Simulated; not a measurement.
The same hydrolysis along the group V, Nb, Ta.

Gas-phase electronic energies from the program, PBE0-D4/def2-TZVP geometries. CCSD(T)/CBS is the MP2 limit (def2-TZVPP, def2-QZVPP) plus CCSD(T) − MP2 in def2-TZVPP, frozen cores. This one scheme is used for every species. DFT in def2-TZVPP. def2 core potentials past Kr. For Nb, Ta, V outer-core shells are correlated without core-valence functions, which leaves a few kJ/mol of doubt a bond. Scalar relativity is left out up to krypton. Each species was taken in one conformer, which may not be the lowest.

```json
{"reaction": "`[CH3][V](=[NH])([OH])[Cl]` + H₂O → `[NH]=[V]([OH])([OH])[Cl]` + CH₄", "CCSD(T)/CBS(def2) (eV)": "-1.27"}
{"reaction": "`[CH3][Nb](=[NH])([OH])[Cl]` + H₂O → `[NH]=[Nb]([OH])([OH])[Cl]` + CH₄", "CCSD(T)/CBS(def2) (eV)": "?"}
{"reaction": "`[CH3][Ta](=[NH])([OH])[Cl]` + H₂O → `[NH]=[Ta]([OH])([OH])[Cl]` + CH₄", "CCSD(T)/CBS(def2) (eV)": "-1.73"}
```

Task: Fill in the missing values. (Estimate.)

Result: Computed: `[CH3][Nb](=[NH])([OH])[Cl]` + H₂O → `[NH]=[Nb]([OH])([OH])[Cl]` + CH₄: -1.34 eV.

Largest T1 diagnostic: 0.031, for `[CH3][V](=[NH])([OH])[Cl]`, so its coupled-cluster energy is less sure.

Wall-clock times of runs on species here (3 to 10 atoms): PBE0-D4/def2-TZVPP single point (8 runs), 0.2 to 4 s each; CCSD(T)/def2-TZVPP single point (8 runs), 0.3 s to 6.6 min each. They ran on 2 to 4 threads of various Arm Neoverse and Intel Xeon processors (where recorded). Some hosts were shared, and the program was a development build.
